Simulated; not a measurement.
Species: the manganese ion Mn2+. Configuration: [Ne] 3s1 3p6 3d5 4p1 (not the ground configuration). Calculated with a radial shooting solver on a logarithmic mesh with Libxc functionals: Dirac Kohn-Sham, AM05, spin-unpolarised, spherical densities, finite nucleus; open shells are shared between the two j in proportion to 2j + 1; Fermi nuclear charge, rms radius 3.7057 fm.

Unscreened Slater integrals over Kohn-Sham orbitals (cm^-1). Large and small components are both included.

F0(4p3/2,4p3/2): 68437
F2(4p3/2,4p3/2): 36456
F0(4p3/2,4p1/2): 68677
G2(4p3/2,4p1/2): 36568
F0(4p3/2,3d5/2): 87286
F2(4p3/2,3d5/2): 20974
G1(4p3/2,3d5/2): 8532.6
G3(4p3/2,3d5/2): 7419.3
F0(4p3/2,3d3/2): 87317
F2(4p3/2,3d3/2): 20912
G1(4p3/2,3d3/2): 8474.5
G3(4p3/2,3d3/2): 7377.6
F0(4p1/2,4p1/2): 68920
F0(4p1/2,3d5/2): 87846
G3(4p1/2,3d5/2): 7569.7
F0(4p1/2,3d3/2): 87878
G1(4p1/2,3d3/2): 8687.0
F0(3d5/2,3d5/2): 193250
F2(3d5/2,3d5/2): 90286
F4(3d5/2,3d5/2): 56345
F0(3d5/2,3d3/2): 193560
F2(3d5/2,3d3/2): 90423
G2(3d5/2,3d3/2): 90359
G4(3d5/2,3d3/2): 56392
F0(3d3/2,3d3/2): 193880
F2(3d3/2,3d3/2): 90562

Cost: the calculation behind this took 0.13 s of wall time on one thread (processor not recorded).
